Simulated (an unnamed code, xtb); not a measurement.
One start relaxed at several levels (xtb for GFN2-xTB, else the unnamed code in def2-TZVP; the unnamed code runs unrestricted): [ZnCl2]+ (intended: bonds Zn1–Cl2, Zn1–Cl3), all coordinates scaled by 1.25.

```xyz
3

Zn     0.0000     0.0000     0.0000
Cl    -1.1110     0.2857    -2.4138
Cl     1.1110    -0.2857     2.4138
```
Charge +1, spin multiplicity 2.

Bonds are judged by distance (1.2 times the sum of covalent radii, 1.32 for bridging hydrogen, 1.5 where pieces are held stiffly; atoms across a flat four-ring of two O, N, S or halogen bridges, and doubly bridged s-block atoms, are not joined).

The multiplicity alone is fixed; the levels may sit in different spatial states.

```
level     first stationary point  lowering from it (kcal/mol)  final structure  point group  Cl–Zn bonds (Å)  lowest mode (cm⁻¹)  rough cost (core-s, shared machine)
--------  ----------------------  ---------------------------  ---------------  -----------  ---------------  ------------------  -----------------------------------
GFN2-xTB                 minimum                          0.0       same bonds          D∞h            2.225                  30                                    -
PBE                      minimum                          0.0       same bonds          D∞h            2.122                  83                                  100
r2SCAN                   minimum                          0.0       same bonds          D∞h            2.104                  81                                  200
```

The multiplicity was held at 2; other spin states were not compared, and one may lie lower.
GFN2-xTB: Another start of this set ends 1.79 kcal/mol lower at this level (bonds 1 Cl–Cl, 1 Cl–Zn; Cs).
GFN2-xTB: This xTB method has no spin polarisation; the multiplicity only sets the occupations.
PBE: At the end point <S²> = 0.75.
r2SCAN: At the end point <S²> = 0.76.
